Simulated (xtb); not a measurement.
C₄H₅F, SMILES F[C@H]1C=CC1. All values are semi-empirical tight-binding results from xtb (GFN2-xTB unless named), good for trends rather than for accurate numbers. Geometry: GFN2-xTB. The structure was generated by enumeration; whether it is a known compound was not checked.

Computed properties:
```json
{
  "orbital_gap": "5.09 eV",
  "dipole_moment": "2.31 D",
  "zero_point_energy": "48.4 kcal/mol",
  "G − E(el) at 298.15 K (modified RRHO)": "31.3 kcal/mol",
  "static polarisability (D4 model)": "45.9 bohr³",
  "solvation energy, GFN2-xTB/ALPB(water)": "-2.1 kcal/mol",
  "solvation energy, GFN2-xTB/ALPB(ch2cl2)": "-3.7 kcal/mol"
}
```

Computed IR lines (harmonic; lines under 4 % of the strongest left out, lines within 3 cm⁻¹ merged):
ν (cm⁻¹): 205 (w), 376 (w), 487 (w), 727 (m), 847 (s), 915 (w), 961 (w), 1009 (m), 1021 (w), 1033 (m), 1094 (vs), 1170 (s), 1199 (w), 1252 (w), 1294 (vs), 1442 (w), 2929 (s), 2999 (s), 3017 (m), 3129 (m), 3151 (s) (against the strongest line: vs over 80 %, s over 45 %, m over 15 %, w over 4 %, vw less)
